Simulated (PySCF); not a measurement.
# Spinor energies of Bh⁸⁸⁺ (bohrium, charge +88)

Start: [Ar] 3d1; 3d3/2 filled at m_j = +3/2. Calculated with PySCF 2.14 in an uncontracted even-tempered set (14 s from 40 bohr⁻², ratio 2.8; 13 p from 52 bohr⁻², ratio 2.8; 8 d from 52 bohr⁻², ratio 2.8; 3 f from 160 bohr⁻², ratio 3): generalised Hartree-Fock with the X2C-1e Hamiltonian and a Gaussian nucleus; one run each with spin-orbit coupling (SO) switched off, then screened by Boettger's factors.

```tsv
spinor shell	electrons	ε, spin-free (eV)	ε, screened SO (eV)	weight of nominal j (screened SO)	rms radius, screened SO (bohr)
1s1/2	2	-178579.1	-178365.4	1.000	0.0118
2s1/2	2	-42280.9	-42212.7	1.000	0.0480
2p1/2	2	-34758.1	-41247.2	1.000	0.0394
3s1/2	2	-16399.1	-16378.5	1.000	0.120
3p1/2	2	-14258.9	-15993.8	1.000	0.112
3p3/2	4	-14258.9	-13700.5	1.000	0.133
3d3/2	1	-13046.2	-13302.6	1.000	0.111
```

Where does 2p3/2 lie, and what is the 2p spin-orbit splitting (screened SO)?

At -32763.5 eV, 8483.7 eV above 2p1/2.

| quantity | spin-free | screened SO |
| --- | --- | --- |
| E (hartree) | -31079.37519 | -31332.87252 |
| M_J | 3/2 | 3/2 |
| ⟨J²⟩ | 3.750 | 3.750 |
| ⟨L²⟩ | 6.000 | 6.344 |
| ⟨S²⟩ | 0.750 | 1.094 |

Each row is a mean over spinors that exchange with the open shell spreads, by up to 44.719 eV (3p1/2).

Breit and QED terms are absent; they matter most for the inner s and p1/2 levels.

Densities and radii are taken from the X2C orbitals without a picture-change correction, which distorts them close to the nucleus.

Without spin-orbit coupling the j labels of p, d and f shells carry no meaning; the spin-free column gives the mean over the occupied spinors of each nl shell.
